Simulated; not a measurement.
Ideal-gas functions of C2H4O2Si (`O=C1C[SiH]1O`) at 800 K and 1 bar, from a frequency run at PBE0-D4/def2-TZVP.

Molar mass 88.14 g/mol, point group C1 (symmetry number 1), electronic degeneracy 1, moments of inertia 60.594, 176.812, 208.133 u Å². Harmonic wavenumbers (cm⁻¹, unscaled): 109, 213, 278, 348, 422, 427, 574, 635, 714, 742, 869, 902, 955, 962, 1040, 1358, 1841, 2262, 3054, 3164, 3916.

Use S(trans) = R[1.5 ln M + 2.5 ln T − 1.1517]; rotational temperatures θ = 24.2544 K / I; S(rot) = R[ln(√π/σ · √(T³/θAθBθC)) + 1.5]; for each mode x = 1.438777 ν̃/T, S = R[x/(eˣ − 1) − ln(1 − e⁻ˣ)] and H = RT x/(eˣ − 1); 1 cm⁻¹ = 0.0119627 kJ/mol; R = 8.31446 J/(mol·K).

Task: By hand: the entropy, in J/(mol·K).

Result: Translation 185.2. Rotation: θ = 0.4003, 0.1372, 0.1165 K, giving 121.6. Vibration, mode by mode: 21.88, 16.34, 14.16, 12.35, 10.80, 10.71, 8.41, 7.65, 6.78, 6.51, 5.40, 5.15, 4.77, 4.72, 4.22, 2.69, 1.35, 0.73, 0.22, 0.19, 0.06, in all 145.1. Electronic 0.0. Sum 451.9 J/(mol·K).

Task: By hand: H − E and G − E in kJ/mol, counted from the electronic energy.

Result: Zero-point energy ½ × 24785 × 0.0119627 = 148.2; thermal vibration 59.9; translation, rotation and pV give 4 RT = 26.6. H − E = 234.7 kJ/mol, and G − E = 234.7 − 800 × 451.9/1000 = -126.8 kJ/mol.

Vibration gives 32 % of the entropy, 21.9 J/(mol·K) of it from the mode under 150 cm⁻¹: soft modes count most, and the harmonic formula is weakest for them. The sum counts one conformer and one mirror image; others add a mixing term.

Wall-clock times of runs on this molecule (9 atoms): PBE0-D4/def2-TZVP relaxation, 55 s; PBE0-D4/def2-TZVP vibrational analysis, 2.9 min. They ran on 2 threads of Arm Neoverse V1. The hosts were shared, and the program was a development build.
